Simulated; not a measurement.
Reactions of `C[SiH](C)[AlH][Cl]`.

Program: an electronic-structure code. Geometries: PBE0-D4/def2-TZVP. ΔE: electronic, gas phase. CCSD(T)/CBS adds triple-zeta CCSD(T) − MP2 to the extrapolated MP2 energy (def2 sets, frozen cores). This one scheme is used for every species. def2 core potentials past Kr. For Ga, Ge, I outer-core shells are correlated without core-valence functions, which leaves a few kJ/mol of doubt a bond. Scalar relativity is left out up to krypton. Each species was taken in one conformer, which may not be the lowest. Close contacts that the SMILES don't draw, and that count in the energies: Cl···Al 2.56 Å in `C[CH]([AlH2])[SiH2]Cl`; O···B 1.68 Å in `BCO`.

Question: Order these by ΔE at CCSD(T)/CBS, lowest first. (An estimate is asked.)
A. `C[SiH](C)[AlH][Cl]` + H₂ → `C[SiH](C)[AlH2]` + HCl
B. `C[SiH](C)[AlH][Cl]` + HI → `C[SiH](C)I` + `[AlH2][Cl]`
C. `C[SiH](C)[AlH][Cl]` + `[NH2][GaH2]` → `C[SiH](C)[NH][GaH2]` + `[AlH2][Cl]`
D. `C[SiH](C)[AlH][Cl]` → `C[CH]([AlH2])[SiH2]Cl`
E. `C[SiH](C)[AlH][Cl]` + GeH₄ → `[Cl][AlH][GeH3]` + `C[SiH2]C`
F. `C[SiH](C)[AlH][Cl]` + `BCO` → `BC[O][AlH][Cl]` + `C[SiH2]C`
G. `C[SiH](C)[AlH][Cl]` + NH₃ → `C[SiH](C)[AlH][NH2]` + HCl
H. `C[SiH](C)[AlH][Cl]` → `C[SiH2][Al]([CH3])[Cl]`

Answer: F (-142.3 kJ/mol), B (-103.6 kJ/mol), C (-65.6 kJ/mol), E (-32.0 kJ/mol), H (-9.9 kJ/mol), G (+74.5 kJ/mol), D (+97.6 kJ/mol), A (+158.6 kJ/mol).

Largest T1 diagnostic: 0.014, for `[NH2][GaH2]`.

Wall times of runs on species here (2 to 15 atoms): PBE0-D4/def2-TZVP relaxation (18 runs), 0.15 to 96 s each on 2 to 4 threads, plus one NVIDIA H100 GPU for one of the runs; PBE0-D4/def2-TZVP vibrational analysis (13 runs), 0.15 s to 4.5 min each on 2 to 4 threads, plus one NVIDIA H100 GPU for one of the runs. They ran on various AMD EPYC and Arm Neoverse processors (where recorded). Some hosts and some GPUs were shared with other jobs. The program was a development build.
